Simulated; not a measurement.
All-electron atom: neutral darmstadtium in [Rn] 5f14 6d9 7s1 (a chosen configuration; the ground configuration is not known).

Method: scalar-relativistic Kohn-Sham, PBEsol, spin-unpolarised, spherical densities, finite nucleus; Fermi nuclear charge, rms radius 6.05 fm (estimated from 0.836 A^(1/3) + 0.57 fm); hard spherical wall at 6 bohr; computed with a radial shooting solver on a logarithmic mesh with Libxc functionals.

Energy parts (hartree):
part                        energy
total                  -44664.3459
kinetic                 58182.6490
electron-nucleus      -118223.5872
Hartree                 16026.1001
exchange-correlation     -649.5078

Orbitals (lengths in bohr, moments of r in powers of bohr; r(90%) holds 90 % of the orbital's charge):
orbital,occ.,eigenvalue (hartree),<1/r>,r(90%)
1s,2,-6720.013,178.4,0.0193
2s,2,-1355.532,42.15,0.0674
2p,6,-1032.064,30.60,0.0700
3s,2,-361.1808,15.09,0.164
3p,6,-274.6380,11.96,0.180
3d,10,-219.9376,10.80,0.171
4s,2,-101.8042,6.606,0.339
4p,6,-73.77640,5.422,0.381
4d,10,-52.95647,4.857,0.402
4f,14,-33.32194,4.502,0.396
5s,2,-25.67958,3.122,0.661
5p,6,-16.39897,2.568,0.767
5d,10,-8.89349,2.187,0.885
6s,2,-4.31469,1.396,1.37
5f,14,-2.01831,1.729,1.14
6p,6,-1.91170,1.067,1.76
7s,1,-0.27190,0.4892,3.71
6d,9,-0.18751,0.6765,2.97
7p,0,0.05370,0.3608,4.54
7d,0,0.38926,0.3551,4.97
6f,0,0.46747,0.2950,4.88

The highest occupied level is 6d at -5.103 eV. The density falls to 0.001 e/bohr^3 at r = 4.36 bohr. The electron density at the nucleus is 3.357e+07 e/bohr^3 (large components only). The pressure on the wall is 1.96 GPa. Summed over all electrons, <r^2> = 77.06 bohr^2, which gives a Langevin (diamagnetic) susceptibility term of -61 x 10^-6 cm^3/mol.

The calculation behind this took 0.14 s on one thread (processor not recorded).
